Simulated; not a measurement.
Neutral flerovium, 114 electrons, occupied as [Rn] 5f14 6d10 7s2 7p2 (a chosen configuration; the ground configuration is not known).

All-electron calculation, scalar-relativistic Kohn-Sham, r2SCAN, spin-polarised, spherical densities, finite nucleus; open shells are filled with parallel spins first (spin-orbit coupling, left out, can overturn this in heavy ions); meta-GGA in the generalised Kohn-Sham scheme; Fermi nuclear charge, rms radius 6.1 fm (estimated from 0.836 A^(1/3) + 0.57 fm); hard spherical wall at 12 bohr. Program: a radial shooting solver on a logarithmic mesh with Libxc functionals.

Energy parts (eV):
total: -1339815.55
kinetic: 1802604.78
electron-nucleus: -3596858.74
Hartree: 473639.08
exchange-correlation: -19200.67

Orbitals (lengths in bohr, moments of r in powers of bohr; r(max) is where P^2 peaks):
orbital	occ.	eigenvalue (eV)	r(max)
1s up	1	-202026.6	0.005005
1s down	1	-202026.5	0.005005
2s down	1	-41550.79	0.03306
2s up	1	-41550.79	0.03306
2p up	3	-30792.37	0.03107
2p down	3	-30792.37	0.03107
3s up	1	-11208.32	0.09611
3s down	1	-11208.32	0.09611
3p up	3	-8340.541	0.1053
3p down	3	-8340.536	0.1053
3d up	5	-6661.216	0.08761
3d down	5	-6661.213	0.08761
4s up	1	-3242.261	0.2134
4s down	1	-3242.253	0.2134
4p up	3	-2313.873	0.2403
4p down	3	-2313.864	0.2403
4d up	5	-1672.899	0.2434
4d down	5	-1672.890	0.2434
4f up	7	-1087.774	0.2051
4f down	7	-1087.765	0.2051
5s up	1	-858.5479	0.4253
5s down	1	-858.5218	0.4253
5p up	3	-550.5448	0.4891
5p down	3	-550.5266	0.4891
5d up	5	-315.0005	0.5368
5d down	5	-314.9785	0.5368
6s up	1	-164.4227	0.8368
6s down	1	-164.3539	0.8368
5f up	7	-99.7990	0.5875
5f down	7	-99.7660	0.5874
6p up	3	-79.1458	1.017
6p down	3	-79.1449	1.017
6d up	5	-17.6482	1.293
6d down	5	-17.4674	1.292
7s up	1	-16.3073	1.901
7s down	1	-15.3210	1.872
7p up	2	-3.8496	2.837
7p down	0	-1.7751	2.753
7d up	0	1.7603	6.761
6f up	0	3.7952	8.237

The highest occupied level is 7p up at -3.850 eV. Spin moment in Bohr magnetons: 2. The electron density at the nucleus is 4.886e+07 e/bohr^3 (large components only). The density falls to 0.001 e/bohr^3 at r = 4.83 bohr.

Run time: the calculation behind this took 0.35 s of wall time on one thread (processor not recorded).
